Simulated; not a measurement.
Species: the tellurium ion Te4+. Configuration: [Ar] 3d10 4s2 4p5.75 4d10 5s2 4f0.25 (fractional occupations, a model configuration). Method: Dirac Kohn-Sham, LDA (Slater exchange, Perdew-Wang correlation), spin-unpolarised, spherical densities, point nucleus; open shells fill j = l - 1/2 first; computed with a radial shooting solver on a logarithmic mesh with Libxc functionals.

Normalised radial functions P(r) = r R(r) (large component), r in bohr:

| r | 4f5/2 | 4f7/2 |
|---|---|---|
| 0.00303 | 0.0000 | 0.0000 |
| 0.004042 | 0.0000 | 0.0000 |
| 0.00539 | 0.0000 | 0.0000 |
| 0.00719 | 0.0000 | 0.0000 |
| 0.009513 | 0.0000 | 0.0000 |
| 0.01269 | 0.0000 | 0.0000 |
| 0.01692 | 0.0000 | 0.0000 |
| 0.02257 | 0.0001 | 0.0001 |
| 0.0301 | 0.0002 | 0.0002 |
| 0.04015 | 0.0005 | 0.0005 |
| 0.05312 | 0.0014 | 0.0013 |
| 0.07085 | 0.0036 | 0.0035 |
| 0.0945 | 0.0088 | 0.0086 |
| 0.126 | 0.0203 | 0.0198 |
| 0.1681 | 0.0434 | 0.0425 |
| 0.2224 | 0.0837 | 0.0823 |
| 0.2967 | 0.1498 | 0.1476 |
| 0.3957 | 0.2419 | 0.2389 |
| 0.5278 | 0.3499 | 0.3464 |
| 0.7039 | 0.4538 | 0.4502 |
| 0.9314 | 0.5342 | 0.5312 |
| 1.242 | 0.5927 | 0.5907 |
| 1.657 | 0.6218 | 0.6210 |
| 2.21 | 0.5953 | 0.5959 |
| 2.947 | 0.4805 | 0.4821 |
| 3.9 | 0.3010 | 0.3027 |
| 5.201 | 0.1273 | 0.1284 |
| 6.937 | 0.0318 | 0.0321 |

4f5/2: eigenvalue -21.870 eV, 0 radial nodes, <r> = 2.17 bohr, 90 % of the charge inside 3.61 bohr. 4f7/2 (empty): eigenvalue -21.830 eV, 0 radial nodes, <r> = 2.18 bohr, 90 % of the charge inside 3.62 bohr.

Run time: the calculation behind this took 0.19 s on one thread of Arm Neoverse N1. The host was shared, so the time is rough.
